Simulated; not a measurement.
Reactions of C$_{2}$H$_{6}$F$_{2}$Si (`C[Si](C)(F)F`).

Isolated molecules relaxed with PBE0-D4/def2-TZVP; ΔE leaves out vibrations. CCSD(T)/CBS adds triple-zeta CCSD(T) − MP2 to the extrapolated MP2 energy (def2 sets, frozen cores). This one scheme is used for every species, atoms too. DFT in def2-TZVPP. No spin–orbit coupling; open shells (•) take unrestricted orbitals. Spin–orbit coupling would lower the free atoms: a little for C, F, Si. def2 core potentials past Kr. Bonds to In are less sure, by a few kJ/mol each and by 10 to 20 or more in all where they break to atoms, as the def2 sets lack core-valence functions. Each species was taken in one conformer, which may not be the lowest.

| reaction | B2PLYP (kJ/mol) |
| --- | --- |
| `C[Si](C)(F)F` + NH₃ → `C[Si](C)(N)F` + H–F | 97 |
| `C[Si](C)(F)F` + `N=C=O` → `C[Si](F)(F)N=C=O` + CH₄ | -106 |
| `C[Si](C)(F)F` → 2 C• + 2 F• + 6 H• + Si• | 4391 |
| `C[Si](C)(F)F` → `CF` + `C[Si]F` | 453 |
| `C[Si](C)(F)F` + SiH₄ → `C[Si](F)(F)[SiH3]` + CH₄ | 20 |
| `C[Si](C)(F)F` + `C#N` → `C[Si](F)(F)C#N` + CH₄ | -35 |
| `C[Si](C)(F)F` + `[CH3][In]([OH])[Cl]` → `C[O][In]([CH3])[Cl]` + `C[SiH](F)F` | 104 |
| `C[Si](C)(F)F` + `[OH][AlH2]` → `C[Si](F)(F)[O][AlH2]` + CH₄ | -145 |
| `C[Si](C)(F)F` + `CCO` → `CCO[Si](C)(F)F` + CH₄ | -122 |
| `C[Si](C)(F)F` → `C[SiH](F)CF` | 281 |

Question: Give the CCSD(T)/CBS values in the same order. (Best estimate.)

Answer: Computed: 90, -103, 4445, 465, 20, -31, 109, -142, -120, 286 kJ/mol.

Largest T1 diagnostic: 0.018, for `N=C=O`.

Wall times of runs on species here (2 to 15 atoms): PBE0-D4/def2-TZVPP single point (21 runs), 0.15 to 4.4 s each on 2 to 4 threads, plus one NVIDIA H100 GPU for one of the runs; PBE0-D4/def2-TZVP vibrational analysis (17 runs), 1.2 s to 3.6 min each on 2 to 4 threads. They ran on various AMD EPYC, Arm Neoverse and Intel Xeon processors (where recorded). Some hosts and some GPUs were shared with other jobs. The program was a development build.
